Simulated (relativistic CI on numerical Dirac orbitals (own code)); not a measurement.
What each ingredient does to the levels of Fl⁷⁸⁺

Base calculation: Dirac-Coulomb-Breit CI, orbitals from a KLI potential per configuration, a model potential for QED, unscaled Slater integrals.

Configuration list (outside the closed core [Ar] 3d10): 4s2 4p6, 4s2 4p5 4d, 4s2 4p5 4f, 4s 4p6 4d, 4s 4p6 4f, 4s2 4p5 5s, 4p6 4d2, 4p5 4d3, 4p5 4d2 4f, 4p5 4d2 5s, 4p6 4f2, 4p5 4d 4f2, 4p5 4f3, 4p5 4f2 5s. Double excitations out of closed p, d and f shells are left out; levels of such configurations are missing from the list, as are those of other unlisted configurations, and high levels can miss mixing partners.

Variants: (1) P86 correlation estimate; (2) QED terms removed; (3) only the first 3 configurations. Shifts of the energy above 4s2 4p6 1S_0, in eV, for the lowest level and the first level of each name with at least 55 % of one term (blank where a level changes its place among those of its configuration and J or its character, or is not in the variant):

```
           Level     Base   Δ(1)   Δ(2)   Δ(3)
    4s2 4p6 1S_0     0.00   0.00   0.00   0.00
4s2 4p5 4d 3P°_0   299.71  +0.23  +2.16  -0.04
4s2 4p5 4d 3P°_1   311.50  +0.23  +2.16  -0.04
4s2 4p5 4d 3F°_4   486.94  +0.23  +1.86  +0.21
4s2 4p5 4d 3D°_3   501.29  +0.23  +1.86  -0.02
4s2 4p5 4d 1P°_1   534.00  +0.23  +1.86  -0.01
 4s2 4p5 4f 3D_1   844.04  +2.16  +2.36  +0.84
 4s2 4p5 4f 3G_5   907.29  +2.17  +2.17  -0.01
 4s2 4p5 4f 3F_4   919.92  +2.17  +2.17  -0.01
 4s2 4p5 4f 1D_2   920.24  +2.16  +2.17  +0.21
4s2 4p5 4d 3F°_2  1345.51  +0.23  +2.48  +0.46
  4s 4p6 4d 3D_1  1594.75  +0.23  +8.68       
  4s 4p6 4d 3D_2  1601.84  +0.23  +8.67       
  4s 4p6 4d 3D_3  1772.83  +0.25  +8.30
```

At this charge energies of transitions that change n are usually good to better than 1 %, and those within a shell (Δn = 0) to a few per cent.

Ionisation energy from the two ground configurations alone: base 6609.82 eV; P86 correlation estimate 6611.93 eV; QED terms removed 6611.7 eV.

LS names give the leading component of a level, which can be under half, so a name can repeat, a term be missing and a line seem to break the LS rules.

Cost: 4 timed runs behind this needed 0.28 to 1.6 s of wall time each, on one thread of Intel Xeon Platinum 8488C (Sapphire Rapids). The hosts were shared with other jobs.
